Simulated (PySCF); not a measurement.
Computed spin Hamiltonian

Species: C2H9FN2Si (charge +1 and doublet state).
Numbering: `[CH3:1][N+:2]([CH3:3])[Si@H:4]([NH2:5])[F:6]` (hydrogens: H7, H8, H9 on C1; H10, H11, H12 on C3; H13 on Si4; H14, H15 on N5)

Geometry (GFN2-xTB, Å), atoms numbered from 1 in this order:
```
atom  x, y, z in Å
C1    -1.4787   -0.8510    0.2255
N2    -0.4841    0.1447    0.1782
C3    -0.8356    1.3996   -0.3543
Si4    1.2103   -0.2150    0.6948
N5     2.0879   -0.3923   -0.7494
F6     1.0033   -1.6811    1.2739
H7    -2.4330   -0.5058   -0.1687
H8    -1.1481   -1.7458   -0.3173
H9    -1.6001   -1.2077    1.2567
H10   -1.6873    1.8284    0.1906
H11    0.0031    2.0892   -0.3131
H12   -1.1807    1.3046   -1.3928
H13    1.5475    0.7227    1.7357
H14    2.4093    0.3669   -1.3272
H15    2.5818   -1.2494   -0.9546
```

The hyperfine couplings belong to this conformer and change with its torsions.

Computed, not measured: UKS B3LYP, pcH-1 on C F H N Si, non-relativistic, mean-field spin-orbit, GIAO in PySCF 2.14.0. The structure is a single GFN2-xTB conformer in the gas phase; no vibrational or solvent corrections. The geometry wasn't refined by DFT: couplings that depend on bond lengths, twists or pyramidal angles can differ widely from those at the functional's own minimum, by a factor of two or more for some ions and for spin on atoms past the first row. No stability test was run, so a lower SCF solution isn't excluded.

* g1, g2, g3: 2.00222, 2.00418, 2.00427
* g_iso: 2.00356
* Form of g: close to axial: the two nearest values differ by 4 % of g3 − g1
* ⟨S²⟩: 0.7543 (exact 0.7500)
* α and β electrons: 29, 28
* HOMO–LUMO gap, α and β orbitals: 8.03, 2.71 eV
* Total energy: -580.32037 Eh
* Basis functions: 250

Hyperfine couplings atom by atom, in 10⁻⁴ cm⁻¹; T1 to T3 are the principal values of the dipolar part (1 × 10⁻⁴ cm⁻¹ = 2.998 MHz):

| atom | isotope | a_iso | of which spin–orbit | T1 | T2 | T3 | Mulliken spin population |
| --- | --- | --- | --- | --- | --- | --- | --- |
| C1 | 13C | -10.3 | 0.0 | -2.2 | -0.1 | 2.4 | -0.03 |
| N2 | 14N | 11.8 | 0.0 | -12.9 | -12.9 | 25.8 | 0.78 |
| C3 | 13C | -10.9 | 0.0 | -1.9 | 0.2 | 1.7 | -0.04 |
| Si4 | 29Si | 6.6 | 0.0 | -0.5 | 0.0 | 0.5 | -0.02 |
| N5 | 14N | 4.4 | 0.0 | -1.1 | -1.1 | 2.3 | 0.06 |
| F6 | 19F | -1.5 | 0.0 | -1.1 | 0.2 | 0.9 | 0.00 |
| H7 | 1H | -0.1 | 0.0 | -1.4 | -1.3 | 2.7 | 0.00 |
| H8 | 1H | 54.4 | 0.0 | -2.5 | -1.2 | 3.7 | 0.06 |
| H9 | 1H | 53.7 | 0.0 | -2.5 | -1.2 | 3.7 | 0.06 |
| H10 | 1H | 52.3 | 0.0 | -2.3 | -1.1 | 3.4 | 0.06 |
| H11 | 1H | 0.0 | 0.0 | -1.5 | -1.4 | 3.0 | 0.00 |
| H12 | 1H | 52.9 | 0.0 | -2.2 | -1.2 | 3.4 | 0.06 |
| H13 | 1H | 1.7 | 0.0 | -1.2 | -0.6 | 1.9 | 0.00 |
| H14 | 1H | -1.1 | 0.0 | -1.6 | -0.4 | 2.0 | 0.00 |
| H15 | 1H | 0.9 | 0.0 | -1.6 | -0.4 | 2.1 | 0.00 |

The largest Mulliken spin populations are on N2 (+0.78), N5 (+0.06), H12 (+0.06) and H8 (+0.06). N2 is the only atom above +0.15. The angles at N2 add up to 359.9°, so it is planar.

Axes: g3 points within 10° of the N2–Si4 bond.

Under fast tumbling the dipolar parts average out, and these isotropic splittings remain (the largest six): 6 × 1H (H7 (×6), I = 1/2, 7 lines) with 3.80 mT, 1 × 14N (N2, I = 1, 3 lines) with 1.26 mT, 1 × 14N (N5, I = 1, 3 lines) with 0.48 mT, 1 × 1H (H13, I = 1/2, 2 lines) with 0.18 mT, 1 × 19F (F6, I = 1/2, 2 lines) with 0.16 mT and 1 × 1H (H14, I = 1/2, 2 lines) with 0.12 mT.

Class means assume fast exchange of nuclei equivalent by connectivity; if that motion is slow, each nucleus keeps its own coupling. H14 and H15 aren't averaged: N5 is flat or nearly so (angle sum 357°), and its turn about the short N5–Si4 bond (1.70 Å) is taken as slow. The six 1H nuclei of mean +106.6 MHz run from -0.2 to 163.2 MHz in the frozen geometry.

The 29Si coupling of Si4 (19.7 MHz) shows only in satellite lines or after enrichment, since that isotope makes up about 4.7 % of natural silicon.

The 13C coupling of C1/C3 (mean -31.8 MHz) shows only in satellite lines or after enrichment, since that isotope makes up about 1.07 % of natural carbon.

β density exceeds α density at some nuclei, such as C1/C3 (-0.0283), Si4 (-0.0222) and F6 (-0.0010), spin density in bohr⁻³. In a single determinant that takes different orbitals for the two spins, that is spin polarisation.

Timing: the PySCF run behind this (15 atoms in its input) needed 67 s (wall time) on one thread of Arm Neoverse V2, with a peak memory of 0.89 GiB. The host was shared with other jobs.
